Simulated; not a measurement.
Values are calculated unless marked as measured or tabulated.
Excited configurations of Rn II: one electron is placed in a higher orbital outside [Hg] 6p4. The ground configuration is [Hg] 6p5. Level of theory: Dirac Kohn-Sham, BLYP, spin-unpolarised, spherical densities, point nucleus; open shells are shared between the two j in proportion to 2j + 1 (a radial shooting solver on a logarithmic mesh with Libxc functionals). Excitation = E - E(ground); binding = E(ion) - E, where the ion is the core of charge +2; n* = 2/sqrt(2 binding) in atomic units, and the quantum defect is n - n*. Eigenvalue and <r> are those of j = l + 1/2.

outer orbital,excitation (eV),binding (eV),n*,quantum defect,eigenvalue (eV),<r> (bohr)
5f,16.532,3.960,3.707,1.293,-2.312,6.595
6d,12.686,7.806,2.640,3.360,-5.035,4.158
7p,13.783,6.709,2.848,4.152,-4.793,6.061
7d,16.424,4.068,3.657,3.343,-3.029,9.019
7f,18.415,2.077,5.119,1.881,-1.556,17.36

The Delta-SCF ionisation energy is 20.492 eV (NIST Atomic Spectra Database: 19.0 eV, theoretical). Self-interaction in the functional shifts the binding energies and quantum defects, so they are the method's values and not measured ones. Spin polarisation and multiplet splitting are left out, so open shells lie too high by an amount that depends on their filling. Sharing an open shell by 2j + 1 raises it above the true ground level by a part of the spin-orbit splitting, which enters the differences from NIST.

Beside tabulated values, note that spin-unpolarised runs miss the spin-polarisation part of the exchange energy of open shells.

Run times: 7 timed runs behind this took 0.15 to 1.2 s of wall time each (median 0.17 s), on one thread (processor not recorded).
